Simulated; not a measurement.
Reactions of `C#C[SiH2]S[SiH3]`.

Computed with an electronic-structure code on PBE0-D4/def2-TZVP structures; ΔE is electronic, products minus reactants. CCSD(T)/CBS adds triple-zeta CCSD(T) − MP2 to the extrapolated MP2 energy (def2 sets, frozen cores). This one scheme is used for every species. For Br, Ga, Ge outer-core shells are correlated without core-valence functions, which leaves a few kJ/mol of doubt a bond. Scalar relativity is left out up to krypton. Each species was taken in one conformer, which may not be the lowest.

Problem. Order these by ΔE at CCSD(T)/CBS, lowest first. (Estimate.)
A. `C#C[SiH2]S[SiH3]` + `NC(O)(O)F` → `OC(O)(F)N[SiH3]` + `C#C[SiH2]S`
B. `C#C[SiH2]S[SiH3]` + `[OH][Ga]([OH])[Br]` → `[OH][Ga]([Br])[O][SiH3]` + `C#C[SiH2]S`
C. `C#C[SiH2]S[SiH3]` → `C#C[SiH2]S` + `[SiH2]`
D. `C#C[SiH2]S[SiH3]` + `[CH]1=[CH][GeH2]1` → `[SiH3][C]1=[CH][GeH2]1` + `C#C[SiH2]S`
E. `C#C[SiH2]S[SiH3]` + H–F → `F[SiH2]S[SiH3]` + `C#C`
F. `C#C[SiH2]S[SiH3]` + H₂S → `[SiH3]S[SiH2]S` + `C#C`
G. `C#C[SiH2]S[SiH3]` + `CC(F)S` → `CC(F)S[SiH3]` + `C#C[SiH2]S`
H. `C#C[SiH2]S[SiH3]` + H₂O → `O[SiH2]S[SiH3]` + `C#C`

Solution. E (-22.8 kcal/mol), H (-13.8 kcal/mol), B (-7.9 kcal/mol), F (-5.1 kcal/mol), G (+3.6 kcal/mol), A (+5.8 kcal/mol), D (+9.8 kcal/mol), C (+72.1 kcal/mol).

Largest T1 diagnostic: 0.014, for `[SiH2]`.

Wall times of runs on species here: PBE0-D4/def2-TZVP vibrational analysis (12 runs), 0.8 s to 8.5 min each. They ran on 2 to 4 threads of various AMD EPYC, Arm Neoverse and Intel Xeon processors (where recorded), plus one NVIDIA H100 GPU for one of the runs. Some shared hosts and GPUs; development build.
